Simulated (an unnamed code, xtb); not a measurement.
# C5H7FO: 6 structures ranked

6 gas-phase structures of C5H7FO, from a drawn sample of its isomers (lower ones may exist). Each was relaxed with GFN2-xTB; where two conformers were screened, the lower at r2SCAN-D4/def2-SVP is listed:

A. `FC1=CCCCO1`, a singlet
B. `CC(=O)/C=C(\C)F`, a singlet
C. `C=C(F)/C=C/OC`, a singlet
D. `C[C@@H]1C=CO[C@H]1F`, a singlet
E. `F[C@H]1[C@H]2COC[C@@H]12`, a singlet
F. `CC(F)=C1COC1`, a singlet

Task: Which do you expect lowest at r2SCAN-D4/def2-SVP, and how would the others follow?

Result: Calculated order at r2SCAN-D4/def2-SVP: B (0.0), A (19.6), D (29.5), C (110.7), E (111.7), F (155.2) kJ/mol. Less than 1 kcal/mol parts C and E, so the order within that pair means little.

Energies above the lowest of each column, in kJ/mol; the last columns are at B3LYP-D3(BJ)/def2-SVP geometries and were run for some of them only (a dash: not run or not comparable):

| structure | GFN2-xTB | HF/STO-3G | r2SCAN-D4/def2-SVP | B3LYP-D3(BJ)/def2-SVP | CCSD(T)/def2-SVP + ΔMP2/def2-TZVPP |
| --- | --- | --- | --- | --- | --- |
| B | 53.3 | 122.7 | 0.0 | 0.0 | 0.0 |
| A | 0.0 | 0.0 | 19.6 | 24.0 | 17.3 |
| D | 5.8 | 24.2 | 29.5 | 33.6 | 10.2 |
| C | 117.2 | 221.3 | 110.7 | – | – |
| E | 57.4 | 57.7 | 111.7 | – | – |
| F | 115.3 | 135.1 | 155.2 | – | – |

CCSD(T)/def2-SVP + ΔMP2/def2-TZVPP puts B lowest of those it was run on; GFN2-xTB picks A, HF/STO-3G picks A. CCSD(T)/def2-SVP + ΔMP2/def2-TZVPP orders those it was run on as B (0.0), D (10.2), A (17.3) kJ/mol. Some further structures that were screened fall inside this span and aren't listed. Flexible structures stand in one conformer each, not always the lowest. Frequencies (GFN2-xTB) were run for A, B, D alone. ΔMP2 is the change of the MP2 energy from the smaller to the larger basis.

Over these structures GFN2-xTB departs from r2SCAN-D4/def2-SVP by 28.6 kJ/mol on average once a common shift is removed. The r2SCAN-D4/def2-SVP energy: about 0.55 s on a shared host. (unnamed code, xtb 6.7.1.)

Hardware used for the timed runs behind this: 4 threads of AMD EPYC 9R45 (Zen 5). The machines were shared with other jobs.
